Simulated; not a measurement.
Question: Species: Pu V. Configuration: [Rn] 5f3 6d1 (not the ground configuration). Method: scalar-relativistic Kohn-Sham, PBEsol, spin-polarised, spherical densities, finite nucleus; open shells are filled with parallel spins first (spin-orbit coupling, left out, can overturn this in heavy ions); Fermi nuclear charge, rms radius 5.8948 fm; computed with a radial shooting solver on a logarithmic mesh with Libxc functionals. Some entries of the table are withheld. Estimate them.

orbital  occ.  eigenvalue (eV)  r(max) (bohr)
1s down     1        -122185.1       0.007820
1s up       1        -122185.1       0.007820
2s up       1        -23077.65        0.04675
2s down     1        -23077.61        0.04675
2p up       3        -19052.86        0.04016
2p down     3        -19052.83        0.04016
3s up       1        -5904.933         0.1325
3s down     1        -5904.561         0.1325
3p up       3        -4792.921         0.1357
3p down     3        -4792.533         0.1357
3d up       5        -3855.712         0.1110
3d down     5        -3855.396         0.1110
4s up       1        -1559.658         0.2945
4s down     1        -1559.390         0.2946
4p up       3        -1196.411         0.3158
4p down     3        -1196.176         0.3158
4d up       5        -840.6761         0.3186
4d down     5        -840.4153         0.3186
4f up       7        -467.7198         0.2753
4f down     7        -467.3339         0.2754
5s up       1        -387.6708         0.6084
5s down     1        -386.4021         0.6079
5p up       3        -273.7391         0.6766
5p down     3        -272.1200         0.6758
5d up       5        -156.0597         0.7607
5d down     5        -154.1088         0.7593
6s up       1         -94.0462            (1)
6s down     1         -91.9413            (2)
6p up       3         -64.4465          1.495
6p down     3         -62.5584          1.498
5f up       3         -48.3325         0.9557
5f down     0         -46.1796         0.9533
6d up       1              (3)            (4)
6d down     0              (5)            (6)

Answer: 
(1) 6s up r(max) (bohr): 1.269
(2) 6s down r(max) (bohr): 1.270
(3) 6d up eigenvalue (eV): -35.8711
(4) 6d up r(max) (bohr): 1.948
(5) 6d down eigenvalue (eV): -34.3466
(6) 6d down r(max) (bohr): 1.957

Time and hardware: the calculation behind this needed 0.35 s on one thread (processor not recorded).
